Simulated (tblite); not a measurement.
C₇H₈ClO₂P.
Numbering: `[CH3:1][P@@:2](=[O:3])([OH:4])[c:5]1[cH:6][cH:7][c:8]([Cl:9])[cH:10][cH:11]1` (hydrogens: H12, H13, H14 on C1; H15 on O4; H16 on C6; H17 on C7; H18 on C10; H19 on C11)

The geometry is computed with GFN2-xTB (gas phase).

(1) What internal coordinates does the optimisation give?

Results:

(1) 
```json
{"bond": "C1–P2", "length (bohr)": "3.453"}
{"bond": "P2=O3", "length (bohr)": "2.772"}
{"bond": "P2–O4", "length (bohr)": "3.057"}
{"bond": "P2–C5", "length (bohr)": "3.438"}
{"bond": "C5–C6, C5–C11", "length (bohr)": "2.620"}
{"bond": "C6–C7, C10–C11", "length (bohr)": "2.612"}
{"bond": "C7–C8, C8–C10", "length (bohr)": "2.622"}
{"bond": "C8–Cl9", "length (bohr)": "3.263"}
{"bond": "C1–H12, C1–H13, C1–H14", "length (bohr)": "2.053"}
{"bond": "O4–H15", "length (bohr)": "1.812"}
{"bond": "C6–H16, C11–H19", "length (bohr)": "2.040"}
{"bond": "C7–H17, C10–H18", "length (bohr)": "2.038"}
```

Bonds in one row agree within 0.02 bohr and their mean is given. A selection of angles:
```json
{"angle": "C1–P2–O3", "degrees": "116.2"}
{"angle": "C1–P2–O4", "degrees": "102.2"}
{"angle": "C1–P2–C5", "degrees": "106.4"}
{"angle": "O3–P2–O4", "degrees": "111.8"}
{"angle": "O3–P2–C5", "degrees": "114.6"}
{"angle": "O4–P2–C5", "degrees": "104.4"}
{"angle": "P2–C5–C6", "degrees": "118.6"}
{"angle": "P2–C5–C11", "degrees": "121.2"}
{"angle": "C6–C5–C11", "degrees": "120.2"}
{"angle": "C5–C6–C7", "degrees": "120.2"}
{"angle": "C6–C7–C8", "degrees": "119.1"}
{"angle": "C7–C8–Cl9", "degrees": "119.5"}
{"angle": "C7–C8–C10", "degrees": "121.1"}
{"angle": "H15–O4–P2", "degrees": "107.9"}
```

Torsions: C1–P2–C5–C6 115° (anticlinal); H15–O4–P2–C1 -138° (anticlinal).

The 6-membered ring C5–C6–C7–C8–C10–C11 has internal angles of 119.1° to 121.1°; it is planar, 0.00 Å rms from its mean plane, widest ring torsion 0°. Of the pairs four or more bonds apart, O3···H16 is among the closest relative to their van der Waals radii: 2.66 Å, 98 % of the sum of Bondi's values. The O–P distances run from 1.467 Å (P2=O3, drawn double) to 1.618 Å (P2–O4, drawn single), a spread of 0.151 Å. P2 (phosphoryl phosphorus) is distorted tetrahedral (angles from 102.2° to 116.2°).

Point group: C1 (no symmetry element, even within 0.4 Å). Its GFN2-xTB frequencies are all real (lowest 34 cm⁻¹). One conformer, not necessarily the lowest (C1–P2–O4–H -138°, C1–P2–C5–C6 115°).
